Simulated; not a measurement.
Q: Charge is removed step by step from the 3p down level of Mn+, starting from [Ne] 3s2 3p(up 3, down 3) 3d5 4s1. Level of theory: scalar-relativistic Kohn-Sham, LDA (Slater exchange, Perdew-Wang correlation), spin-polarised, spherical densities, finite nucleus; open shells are filled with parallel spins first; Fermi nuclear charge, rms radius 3.7057 fm (a radial shooting solver on a logarithmic mesh with Libxc functionals). At the starting occupation the eigenvalue is -59.218 eV. Estimate the energy to remove one whole electron from this level, the eigenvalue at the end, and how far E(n) bends from a straight line.

A: Delta-SCF 66.942 eV; final eigenvalue -75.136 eV; the deviation from the straight line is -1.994 eV at 0.5 electron removed, the largest on the grid computed. Slater's transition state (half an electron removed) gives 66.851 eV. Integrating minus the eigenvalue over the occupation (Janak's theorem) gives 66.959 eV. In this scalar-relativistic scheme the density is built from large components alone, so the theorem holds only approximately. The mean slope of the eigenvalue, de/dn, is 15.9 eV per electron.

Timing: 5 timed runs behind this needed 0.17 s of wall time each, on one thread (processor not recorded).
